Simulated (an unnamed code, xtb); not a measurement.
One start relaxed at several levels (xtb for GFN2-xTB, else the unnamed code in def2-TZVP; correlated levels with the program's default frozen cores; the unnamed code runs restricted): GeH2Cl2, start shape: tetrahedral.

```xyz
5

Ge     0.0231     0.1673    -0.0261
H      0.5095     1.1983     1.0591
H     -0.2173     0.9152    -1.3900
Cl    -1.9517    -0.8149     0.6735
Cl     1.6364    -1.4659    -0.3162
```
Charge 0, spin multiplicity 1.

MP2 started from a stationary point reached with B3LYP (VWN5)/def2-TZVP. Bonds are judged by distance (1.2 times the sum of covalent radii, 1.32 for bridging hydrogen, 1.5 where pieces are held stiffly; atoms across a flat four-ring of two O, N, S or halogen bridges, and doubly bridged s-block atoms, are not joined).

| level | first stationary point | lowering from it (kcal/mol) | final structure | point group | Cl–Ge bonds (Å) | Ge–H bonds (Å) | lowest mode (cm⁻¹) | rough cost (core-s, shared machine) |
|---|---|---|---|---|---|---|---|---|
| GFN2-xTB | minimum | 0.0 | same bonds, tetrahedral | C2v | 2.097 | 1.513 | 137 | - |
| PBE | minimum | 0.0 | same bonds, tetrahedral | C2v | 2.161 | 1.540 | 141 | 30 |
| B3LYP (VWN5) | minimum | 0.0 | same bonds, tetrahedral | C2v | 2.161 | 1.530 | 145 | 60 |
| MP2 | minimum | 0.0 | same bonds, tetrahedral | C2v | 2.135 | 1.519 | 154 | 100 (from a pre-relaxed start) |
